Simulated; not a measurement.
Se(SH)(SMe) (CH₄S₂Se), SMILES CS[Se]S.

The structure is a stationary point at PBE-D3(BJ)/def2-SVP. This is a generated structure with no PubChem entry under its InChIKey; it may be hypothetical. Other conformers were not sampled.

Two levels are set side by side: PBE/def2-SVPD and CAM-B3LYP/def2-SVPD. Energy differences of separate SCF runs at the same geometry; the states with an electron removed or added have multiplicity 2 and 2. Differences are taken from unrounded values.

```tsv
quantity	CAM-B3LYP	PBE	PBE minus CAM-B3LYP
vertical ionisation energy (eV)	9.08	8.65	-0.43
vertical singlet–triplet gap (eV)	3.35	3.01	-0.34
```
